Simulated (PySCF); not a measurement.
Radial density of Ac⁸⁵⁺ (actinium, charge +85)

MN15, [He] 2s2, closed-shell 1S. Calculation: PySCF 2.14, in an uncontracted even-tempered set (18 s from 75 bohr⁻², ratio 2.2; 8 p from 110 bohr⁻², ratio 2.4; 5 d from 340 bohr⁻², ratio 2.4; 5 f from 510 bohr⁻², ratio 2.4; 4 g from 770 bohr⁻², ratio 2.4); the spin-free X2C one-electron Hamiltonian (Gaussian nucleus).

| r (bohr) | 4πr²ρ (e/bohr) |
| --- | --- |
| 0.0116 | 103.7 |
| 0.0196 | 49.74 |
| 0.0330 | 31.70 |
| 0.0554 | 35.81 |
| 0.0932 | 9.139 |
| 0.157 | 0.1858 |
| 0.264 | 0.0001005 |

Densities and radii are taken from the X2C orbitals without a picture-change correction, which distorts them close to the nucleus.
